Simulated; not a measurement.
Program: an electronic-structure code. Geometries: PBE0-D4/def2-TZVP. ΔE: electronic, gas phase. CCSD(T)/CBS adds triple-zeta CCSD(T) − MP2 to the extrapolated MP2 energy (def2 sets, frozen cores). This one scheme is used for every species. Functionals use def2-TZVPP. B3LYP here is the variant with VWN-RPA as its local correlation; programs differ in this. One conformer a species, not always the lowest.

`[CH3][Al]([CH3])[OH]` + `BN` → `B[NH][Al]([CH3])[CH3]` + H₂O  (ligand exchange at the Al–O bond)

**Question.** Is it downhill or uphill in electronic energy at CCSD(T)/CBS, and by how much? (Estimate.)

**Answer.** The program gave: Uphill: ΔE = +0.58 eV.

**Question.** What do these levels give: B3LYP-D4, ωB97X-V, ωB97M-V, r2SCAN, B3LYP, HF/def2-TZVPP, MP2/def2-TZVPP, SCS-MP2/def2-TZVPP, CCSD(T)/def2-TZVPP, SCS-MP2/def2-QZVPP, HF/CBS(def2), MP2/CBS(def2)? (An estimate is asked.)

**Answer.** The calculation gave: B3LYP-D4 0.65, ωB97X-V 0.64, ωB97M-V 0.63, r2SCAN 0.67, B3LYP 0.72, HF/def2-TZVPP 0.67, MP2/def2-TZVPP 0.60, SCS-MP2/def2-TZVPP 0.62, CCSD(T)/def2-TZVPP 0.60, SCS-MP2/def2-QZVPP 0.61, HF/CBS(def2) 0.67, MP2/CBS(def2) 0.58 eV.

Largest T1 diagnostic among the species: 0.012.

The D4 term adds −0.07 eV with B3LYP and −0.04 eV with PBE0; it sums over pairs of atoms, weighted by their polarisabilities, and B3LYP, whose exchange is more repulsive, gets the larger term. In def2-TZVPP, CCSD(T) changes the Hartree–Fock value by −0.08 eV (the triples alone add −0.01 eV) and MP2 changes it by −0.07 eV.

Wall times of runs on species here (3 to 14 atoms): B97M-V/def2-TZVPP single point (3 runs), 0.55 to 21 s each on 2 threads; wB97X-V/def2-TZVPP single point (4 runs), 0.5 to 18 s each on 2 to 4 threads; CCSD(T)/def2-QZVPP single point (2 runs), 1.4 to 18 s each on 2 threads; CCSD(T)/def2-TZVPP single point (4 runs), 0.3 s to 4 min each on 2 to 4 threads. The processor was Arm Neoverse V2 (where recorded). Some hosts were shared, and the program was a development build.
